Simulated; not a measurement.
Values are calculated unless marked as measured or tabulated.
All-electron atom: Cl7+ in [Ne]. Level of theory: Dirac Kohn-Sham, PBE, spin-unpolarised, spherical densities, finite nucleus; Fermi nuclear charge, rms radius 3.3654 fm (a radial shooting solver on a logarithmic mesh with Libxc functionals).

Unscreened Slater integrals over Kohn-Sham orbitals (eV). Large and small components are both included.

\begin{tabular}{lr}
integral & value \\ \hline
F0(2p3/2,2p3/2) & 62.196 \\
F2(2p3/2,2p3/2) & 28.968 \\
F0(2p3/2,2p1/2) & 62.372 \\
G2(2p3/2,2p1/2) & 28.978 \\
F0(2p3/2,2s1/2) & 58.538 \\
G1(2p3/2,2s1/2) & 34.540 \\
F0(2p3/2,1s1/2) & 86.485 \\
G1(2p3/2,1s1/2) & 12.834 \\
F0(2p1/2,2p1/2) & 62.550 \\
F0(2p1/2,2s1/2) & 58.676 \\
G1(2p1/2,2s1/2) & 34.520 \\
F0(2p1/2,1s1/2) & 87.053 \\
G1(2p1/2,1s1/2) & 12.957 \\
F0(2s1/2,2s1/2) & 56.120 \\
F0(2s1/2,1s1/2) & 79.146 \\
G0(2s1/2,1s1/2) & 6.7756 \\
F0(1s1/2,1s1/2) & 281.62 \\
\end{tabular}

Time and hardware: the calculation behind this took 0.05 s (wall time) on one thread (processor not recorded).
